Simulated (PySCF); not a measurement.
The aim was a calculation of C$_{3}$H$_{3}$, doublet (typed; the unrestricted solution is spin-contaminated), at a GFN2-xTB geometry with PySCF with CCSD/def2-SV(P).

PySCF was given this input:
```python
from pyscf import gto, scf, cc

mol = gto.Mole()
mol.atom = '''
    C     0.001157    0.010032    0.110390
    C     0.013887    0.120383    1.324638
    C    -0.012957   -0.112321   -1.235932
    H     0.024832    0.215262    2.368646
    H     0.902258   -0.245552   -1.783665
    H    -0.939613   -0.078273   -1.779558
'''
mol.basis = 'def2-sv(p)'
mol.charge = 0
mol.verbose = 4
mol.build()

mf = scf.UHF(mol)
mf.kernel()

mycc = cc.CCSD(mf)
mycc.kernel()
print('E(CCSD) = %.10f' % mycc.e_tot)
```

What the program printed (banner, timings and long lists left out):

```
Traceback (most recent call last):
  File "input.py", line 15, in <module>
  File "site-packages/pyscf/gto/mole.py", line 2604, in build
  File "site-packages/pyscf/gto/mole.py", line 2392, in nelec
RuntimeError: Electron number 21 and spin 0 are not consistent
Note mol.spin = 2S = Nalpha - Nbeta, not 2S+1
```

Task: What went wrong, and how is it mended?

Result: spin was left out for an open shell. The program stops before any SCF cycle: `RuntimeError: Electron number 21 and spin 0 are not consistent`. Mend: spin=1.
```diff
 mol.charge = 0
+mol.spin = 1
 mol.build()
```
The mended run converges to -115.52943 Eh.
